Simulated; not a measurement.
Values are calculated unless marked as measured or tabulated.
Q: Successive ionisation energies (eV) of one element, from differences of total energies of ions in their ground configurations, starting at charge 88: 14711.4, 31086, 31558, 32021, 32645, 33128, 33601, 39057, 39566, 155062, 157231. Level of theory: scalar-relativistic Kohn-Sham, PBEsol, spin-polarised, spherical densities, finite nucleus; open shells are filled with parallel spins first (spin-orbit coupling, left out, can overturn this in heavy ions); Fermi nuclear charge, rms radius 5.85 fm (estimated from 0.836 A^(1/3) + 0.57 fm) (a radial shooting solver on a logarithmic mesh with Libxc functionals). Which element is it?

A: Einsteinium (Z = 99). The first species listed is Es88+ in [Ne] 3s1, the last Es98+ in 1s1.

Cost: 11 timed runs behind this needed 0.02 to 0.1 s of wall time each (median 0.06 s), on one thread (processor not recorded).
